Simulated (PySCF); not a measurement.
An unknown gives this computed stick spectrum. Level of theory: TDDFT wB97X-D/def2-SVPD, vertical, gas phase, core orbitals frozen in the response (PySCF 2.14.0, density-fitted response routines). Geometries: GFN2-xTB, one conformer each.

| state | λ (nm) | f |
| --- | --- | --- |
| S1 | 172.7 | 0.061 |
| S2 | 163.8 | 0.050 |
| S3 | 161.7 | 0.023 |
| S4 | 158.9 | 0.017 |
| S5 | 151.4 | 0.0074 |
| S6 | 149.9 | 0.020 |
| S7 | 149.9 | 0.056 |
| S8 | 146.7 | 0.013 |

Orbital energies (eV): HOMO-3 -11.44, HOMO-2 -10.82, HOMO-1 -10.22, HOMO -9.71, LUMO 1.84, LUMO+1 2.20, LUMO+2 2.55.

Question: Which candidate is it? All have the formula C4H9FSi.
A. `C[C@@H]1[SiH2]C[C@@H]1F`
B. `C[Si@H]1C[C@H](F)C1`
C. `C[C@@H]1C[SiH2][C@H]1F`
D. `C[Si@H]1C[C@@H](F)C1`

Answer: A. Its S1 lies at 7.18 eV; the nearest of the others has S1 at 6.84 eV. S1 is HOMO→LUMO (87%). Löwdin shares by element: HOMO carbon 52% or more, silicon 21% (atoms not listed hold the other 26%); LUMO silicon 37%, hydrogen 23% or more, carbon 10% or more (atoms not listed hold the other 29%). At the same level the other candidates give, for their lowest levels:
- `C[Si@H]1C[C@@H](F)C1`: 160 nm (f 0.005); 156 nm (f 0.158); 154 nm (f 0.010); 153 nm (f 0.023); 152 nm (f 0.018); T1 7.08 eV; HOMO -9.93, LUMO 2.17 eV
- `C[Si@H]1C[C@H](F)C1`: 161 nm (f 0.010); 158 nm (f 0.118); 157 nm (f 0.011); 153 nm (f 0.043); 152 nm (f 0.029); T1 6.99 eV; HOMO -9.90, LUMO 2.16 eV
- `C[C@@H]1C[SiH2][C@H]1F`: 181 nm (f 0.032); 169 nm (f 0.039); 166 nm (f 0.071); 162 nm (f 0.014); 158 nm (f 0.004); T1 6.23 eV; HOMO -9.57, LUMO 1.76 eV
Triplets come from the Tamm–Dancoff approximation.

Cost: 4 timed runs behind this (TDDFT wB97X-D/def2-SVPD; inputs of 15 atoms) took 34 to 60 s of wall time each, on one thread of Arm Neoverse N1 or Arm Neoverse V1 (where recorded). Some hosts were shared, so the times are rough.
